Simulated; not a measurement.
Results of a calculation; reference values are marked as such.
Ti X, configuration [Ne] 3s2 3p1.

Code: a radial shooting solver on a logarithmic mesh with Libxc functionals. Model: Dirac Kohn-Sham, exchange-only PBE, spin-unpolarised, spherical densities, finite nucleus; open shells fill j = l - 1/2 first; Fermi nuclear charge, rms radius 3.5921 fm.

Energy parts (Ry):
part                   energy
total             -1646.40420
kinetic            1664.60691
electron-nucleus  -3719.27870
Hartree             479.52027
exchange            -71.25268

Orbitals (lengths in bohr, moments of r in powers of bohr):
| orbital | occ. | eigenvalue (Ry) | <1/r> | small-component weight |
|---|---|---|---|---|
| 1s1/2 | 2 | -373.3124 | 21.81 | 6.21e-03 |
| 2s1/2 | 2 | -54.10850 | 4.592 | 1.10e-03 |
| 2p1/2 | 2 | -47.70528 | 4.528 | 1.08e-03 |
| 2p3/2 | 4 | -47.27240 | 4.470 | 1.06e-03 |
| 3s1/2 | 2 | -16.71941 | 1.621 | 3.05e-04 |
| 3p1/2 | 1 | -14.87363 | 1.549 | 2.84e-04 |
| 3p3/2 | 0 | -14.79842 | 1.538 | 2.83e-04 |

The highest occupied level is 3p1/2 at -202.37 eV. For comparison, the ionisation energy in NIST's Atomic Spectra Database is 215.9 eV (measured). In exact Kohn-Sham theory the highest level is minus the ionisation energy, but local and semilocal functionals leave it too shallow, through self-interaction and a potential that decays too fast; potentials with the right tail come closer. The density falls to 0.001 e/bohr^3 at r = 1.99 bohr. Summed over all electrons, <r^2> = 3.548 bohr^2, which gives a Langevin (diamagnetic) susceptibility term of -2.81 x 10^-6 cm^3/mol.

Beside tabulated values, note that spin-unpolarised runs miss the spin-polarisation part of the exchange energy of open shells.

The run behind this took 0.05 s of wall time on one thread (processor not recorded).
